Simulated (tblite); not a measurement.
Species: C5HFNS (doublet state).
Bonds: N1–C2 (triple), C2–C3, C3–S4 (aromatic), S4–C5 (aromatic), C5–C6 (aromatic), C6–C7 (aromatic), C7–F8, C3–C7 (aromatic). Hydrogens: H9 on C6.
Bond orders are those of one Lewis drawing.

Computed with GFN2-xTB (tblite), gas phase: L-BFGS steps from a force-field or distance-geometry start until the largest atomic force falls under 0.01 eV/Å.

Step 0: E = -596.4459 eV
```
atom  x, y, z in Å  |  force x, y, z in eV/Å
N1      3.2963    0.2916   -0.1318   -4.977   0.155   0.307
C2      2.1082    0.3414   -0.0477    2.492   0.446   0.106
C3      0.6681    0.4109    0.0847    1.230   1.444   0.232
S4     -0.4446    1.8762    0.5879    1.391  -0.803  -0.288
C5     -1.8285    0.9286    0.4093    1.528  -0.349  -0.254
C6     -1.5202   -0.3218   -0.0021   -4.367  -0.843   0.069
C7     -0.2080   -0.5956   -0.1736    2.695  -1.854  -0.690
F8      0.2470   -1.8393   -0.5740   -0.643   1.289   0.413
H9     -2.3048   -1.0860   -0.1778    0.650   0.514   0.106
```

Step 1: E = -596.4960 eV
```
atom  x, y, z in Å  |  force x, y, z in eV/Å
N1      3.2252    0.2939   -0.1274    9.113  -0.547  -0.744
C2      2.1438    0.3478   -0.0462  -11.346   1.168   1.132
C3      0.6857    0.4315    0.0880   -0.020   0.041  -0.089
S4     -0.4248    1.8648    0.5837    1.500  -0.738  -0.284
C5     -1.8067    0.9235    0.4056    0.940  -0.492  -0.253
C6     -1.5826   -0.3339   -0.0011    1.017   0.175   0.011
C7     -0.1695   -0.6220   -0.1834   -0.431   1.293   0.453
F8      0.2379   -1.8208   -0.5681    0.006  -0.156  -0.055
H9     -2.2955   -1.0787   -0.1763   -0.779  -0.744  -0.170
```

Step 2: E = -596.7784 eV
```
atom  x, y, z in Å  |  force x, y, z in eV/Å
N1      3.2566    0.2911   -0.1306   -3.660   0.157   0.254
C2      2.0810    0.3588   -0.0376    3.078   0.416  -0.012
C3      0.6934    0.4411    0.0889   -1.354  -0.317  -0.078
S4     -0.4055    1.8545    0.5799    1.191  -0.469  -0.188
C5     -1.7904    0.9179    0.4022    0.690  -0.165  -0.131
C6     -1.6035   -0.3381   -0.0006    2.470   0.377  -0.031
C7     -0.1552   -0.6249   -0.1847   -1.473   1.738   0.647
F8      0.2338   -1.8137   -0.5659    0.225  -0.606  -0.201
H9     -2.2967   -1.0806   -0.1768   -1.168  -1.130  -0.260
```

Question: Estimate the geometry and energy of step 3. (The exact step hangs on the optimiser's Hessian estimate; all steps are aligned on step 2, rigid shifts and turns removed.)

Answer: E = -596.9454 eV, largest force 1.998 eV/Å
```
atom  x, y, z in Å  |  force x, y, z in eV/Å
N1      3.2443    0.2915   -0.1299   -1.991   0.102   0.137
C2      2.0870    0.3647   -0.0357    0.813   0.395   0.121
C3      0.6768    0.4353    0.0875   -0.067   0.515   0.095
S4     -0.3923    1.8494    0.5778    1.084  -0.336  -0.142
C5     -1.7838    0.9158    0.4008    0.667   0.355   0.033
C6     -1.5676   -0.3322   -0.0010   -0.321  -1.105  -0.294
C7     -0.1764   -0.6007   -0.1757   -0.114  -0.613  -0.154
F8      0.2373   -1.8227   -0.5688   -0.189   0.564   0.175
H9     -2.3118   -1.0949   -0.1801    0.118   0.123   0.029
```

The energy changes by -0.1670 eV. The first-order estimate −F·Δx gives -0.3258 eV and the mean of the old and new forces, exact on a quadratic surface, -0.1671 eV. The step makes an angle of 35° with the force vector and moves no atom by more than 0.036 Å.

The cost below is that of the whole relaxation. The run took 0.11 s on one thread of an Arm Neoverse V2, shared host.
